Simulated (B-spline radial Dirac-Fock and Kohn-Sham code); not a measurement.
**Fm⁺: non-radiative channels of the M5 vacancy**

System: the Fm⁺ ion, [Rn] 5f12 7s1.

Method: one-electron (LDA, Dirac) transition rates at Dirac-Fock energies. Computed with a radial finite-basis atomic code. Kinetic energies are configuration averages from the vacuum level; the two-hole energies are estimated from single-hole states.

| transition | kinetic energy (eV) | width (meV) | share (%) |
| --- | --- | --- | --- |
| M5-N1N5 | 1482.7 | 132 | 3.0 |
| M5-N2N5 | 1680.3 | 132 | 3.0 |
| M5-N1N7 | – | 79.9 | 1.8 |
| M5-N3N5 | 2061.3 | 184 | 4.2 |
| M5-N2N7 | – | 55.2 | 1.3 |
| M5-N4N5 | 2369.6 | 268 | 6.1 |
| M5-N5N5 | 2437.4 | 292 | 6.7 |
| M5-N4N7 | – | 167 | 3.8 |
| M5-N5N6 | – | 261 | 5.9 |
| M5-N5N7 | – | 423 | 9.7 |
| M5-N6N7 | – | 764 | 17.4 |
| M5-N7N7 | – | 519 | 11.8 |
| M5-N5O5 | 3318.7 | 100 | 2.3 |
| M5-N7O5 | – | 67.3 | 1.5 |
| M5-N7O6 | – | 68.6 | 1.6 |
| M5-N7O7 | – | 83.8 | 1.9 |

A dash stands for an energy that rests on an unreliable hole state.

The listed channels hold 82 % of the non-radiative rate. Summed by principal shells, of 4.38 eV in all: MNN 78.3 %, MNO 19.7 %, MOO 1.3 %, MNP 0.6 %.
